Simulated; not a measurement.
All-electron atom: Np XXXVII in [Kr] 4d10 4f11.

All-electron calculation, scalar-relativistic Kohn-Sham, LB94 model potential, spin-polarised, spherical densities, finite nucleus; open shells are filled with parallel spins first (spin-orbit coupling, left out, can overturn this in heavy ions); Fermi nuclear charge, rms radius 5.7436 fm. Program: a radial shooting solver on a logarithmic mesh with Libxc functionals.

Energy parts (Ry):
| part | energy |
|---|---|
| kinetic | 66566.4696 |
| electron-nucleus | -137225.4463 |
| Hartree | 15370.1160 |
(The LB94 potential has no energy functional, so no total or exchange-correlation energy is given.)

Orbitals (lengths in bohr, moments of r in powers of bohr; <r^-3> diverges for s and p1/2; r(90%) holds 90 % of the orbital's charge):
orbital  occ.  eigenvalue (Ry)  <1/r>  <r^-3>  r(90%)
1s up       1        -8868.479  125.1       -  0.0249
1s down     1        -8868.480  125.1       -  0.0249
2s up       1        -1741.829  29.52       -  0.0880
2s down     1        -1741.839  29.52       -  0.0880
2p up       3        -1459.009  24.54   50080  0.0860
2p down     3        -1459.017  24.54   50080  0.0860
3s up       1        -509.1018  10.89       -   0.213
3s down     1        -509.0581  10.90       -   0.213
3p up       3        -430.6618  9.501   12260   0.223
3p down     3        -430.5992  9.504   12270   0.223
3d up       5        -363.7798  8.809    1352   0.210
3d down     5        -363.7419  8.812    1353   0.209
4s up       1        -193.3283  4.846       -   0.441
4s down     1        -192.9390  4.843       -   0.441
4p up       3        -167.0951  4.283    3410   0.475
4p down     3        -166.7302  4.279    3403   0.475
4d up       5        -141.3587  3.917   353.3   0.496
4d down     5        -141.0020  3.913   352.5   0.496
4f up       7        -114.9365  3.633   83.59   0.489
4f down     4        -114.5875  3.633   83.65   0.489
5s up       0        -99.54353  2.528       -   0.796
5s down     0        -99.37023  2.525       -   0.797
5p up       0        -89.15508  2.296    1245   0.856
5p down     0        -88.99774  2.294    1242   0.857

The highest occupied level is 4f down at -1559.0 eV. The density falls to 0.001 e/bohr^3 at r = 1.04 bohr. The spin density at the nucleus is -17.74 e/bohr^3 (1s 0.13, 2s 4.31, 3s -61.90, 4s 39.72).

The run behind this took 0.47 s of wall time on one thread (processor not recorded).
